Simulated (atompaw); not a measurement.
## Mo: PAW (atompaw) pseudisation with PBEsol, non-relativistic reference atom.

Mo (Z = 42), PAW, made with atompaw 4.2.0.5 (PBEsol, non-relativistic). Core [Ar] 3d10, reference 4s2 4p6 4d4.5 5s0 5p0 (charge +1.5). Waves: 4s (bound): rc 1.55 bohr; 5s (bound, empty): rc 1.60 bohr; 4p (bound): rc 1.30 bohr; 5p (bound, empty): rc 2.20 bohr; 4d (bound): rc 2.20 bohr; 4d channel at -0.45 Ry: rc 2.20 bohr. Local part: bessel scheme, radius 1.85 bohr. Core correction: smooth core density matched at 1.85 bohr. Augmentation charge: sinc compensation charge, radius 1.85 bohr; PAW radius 2.20 bohr; waves and projectors: custom polynom2 7 10 vanderbiltortho.

All-electron outer shells of the reference configuration (PBEsol, non-relativistic, ld1.x):

| shell | level (eV) | outermost node (bohr) | outermost maximum (bohr) |
| --- | --- | --- | --- |
| 3d | -236.67 | – | 0.32 |
| 4s | -72.96 | 0.53 | 1.01 |
| 4p | -49.90 | 0.53 | 1.08 |
| 4d | -15.59 | 0.53 | 1.35 |
| 5s | -13.03 | 1.37 | 2.75 |
| 5p | -8.87 | 1.53 | 3.32 |

Question: Is a potential produced?

Answer: No. atompaw 4.2.0.5 stopped with "atompaw: The overlap operator has at least one negative eigenvalue!": the overlap operator built from these waves and projectors is not positive definite.

Time and hardware: the atompaw run behind this lasted 0.19 s of wall time on one thread (processor not recorded).
